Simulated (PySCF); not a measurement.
dilithium (Li₂), singlet, at a GFN2-xTB geometry (its bond is much shorter than the true one).

PySCF was given this input:
```python
from pyscf import gto, scf, dft, tdscf

mol = gto.Mole()
mol.atom = '''
    Li   -0.00000000   -0.00000000   -1.14955939
    Li    0.00000000    0.00000000    1.14955939
'''
mol.basis = '6-31g*'
mol.verbose = 4
mol.build()

mf = dft.RKS(mol)
mf.xc = 'lc_wpbe'
mf.kernel()
td = mf.TDA()
td.nstates = 5
td.kernel()
td.analyze()
```

Q: Give the lowest singlet excitation energy found at the level LC-WPBE/6-31G*, TDA.

A: 2.41 eV

Q: Give the HOMO-LUMO gap at the level LC-WPBE/6-31G*, TDA.

A: 5.86 eV
